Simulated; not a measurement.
[Cu(CO)4]+ (CuC4O4⁺). Total charge 1; singlet. Geometry PBE0-D4/def2-SVP, basis def2-TZVP.

```xyz
9

Cu    0.0021   -0.0026   -0.0004
C    -1.6244    0.0817   -1.1617
O    -2.5377    0.1345   -1.8085
C     0.1548   -1.8272    0.8018
O     0.2383   -2.8506    1.2501
C    -0.1558    1.3577    1.4569
O    -0.2439    2.1209    2.2723
C     1.6272    0.3841   -1.0987
O     2.5394    0.6016   -1.7118
```

```csv
run,HOMO (eV),LUMO (eV)
A,-12.48,-7.63
B,-13.66,-6.93
C,-14.07,-6.54
D,-15.75,-5.42
E,-12.69,-7.48
F,-16.49,-4.25
```

HSE06 is defined as in plane-wave codes, on full-range PBE exchange.

Task: The runs used BHLYP, HSE06, PBE, PBE0, r2SCAN, ωB97M-V. Estimate which is which.

Result: A PBE (0 % exact exchange); B HSE06 (range-separated); C PBE0 (25 % exact exchange); D BHLYP (50 % exact exchange); E r2SCAN (0 % exact exchange); F ωB97M-V (range-separated). Exact exchange lowers occupied and raises empty levels; among semilocal functionals meta-GGAs tend to open the gap a little, and such runs are hard to tell apart. The gap grows from 4.85 eV (PBE) to 12.25 eV (ωB97M-V).

Timing: 6 timed runs behind this (inputs of 9 atoms) needed 5 to 26 s of wall time each (median 11 s), on 4 threads of Arm Neoverse N1. Of these: PBE0-D4/def2-TZVP single point, 16 s; wB97M-V/def2-TZVP single point, 26 s. This isn't a like-for-like benchmark. The hosts were shared with other jobs. The program was a development build.
